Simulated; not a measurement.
Frontier orbitals of `C[SiH](O)S[SiH3]`.

```xyz
13

C    -0.917    2.209    0.112
Si   -0.641    0.377   -0.007
O    -0.874   -0.415    1.417
S     1.366    0.118   -0.711
Si    1.437   -2.016   -0.608
H    -0.802    2.678   -0.869
H    -1.928    2.413    0.474
H    -0.203    2.674    0.796
H    -1.594   -0.273   -0.935
H    -0.253   -0.238    2.126
H     2.547   -2.448   -1.492
H     1.708   -2.482    0.775
H     0.154   -2.599   -1.077
```

Total charge 0; spin multiplicity 1. The geometry is a stationary point of PBE0-D4/def2-TZVP. It is one conformer, not always the lowest. Basis def2-TZVPP.

Orbital energies of one run (eV). Highest occupied ones, from the top: -6.55, -7.56, -7.78, -8.57, -8.85, -9.07, -9.59, -9.66, -10.56, -10.74, -11.42, -13.54, -14.31, -18.22. Empty: -0.23, -0.08, 0.33, 0.55, 1.07, 1.55.

Task: Which functional gave them?
A. r2SCAN0
B. LC-ωPBE
C. HSE06 (plane-wave form)
D. r2SCAN

Result: D. HOMO energies: r2SCAN -6.55, r2SCAN0 -7.65, LC-ωPBE -10.14, HSE06 -7.06 eV.

LC-ωPBE has ω = 0.4 bohr⁻¹.

Wall times of runs on this molecule (13 atoms): LC-wPBE/def2-TZVPP single point, 2.1 s; PBE0-D4/def2-TZVPP single point, 2.5 s; PBE0-D4/def2-TZVP relaxation, 32 s; PBE0-D4/def2-TZVP vibrational analysis, 2.1 min. They ran on 4 threads of Intel Xeon 6975P-C. The hosts were shared with other jobs. The program was a development build.
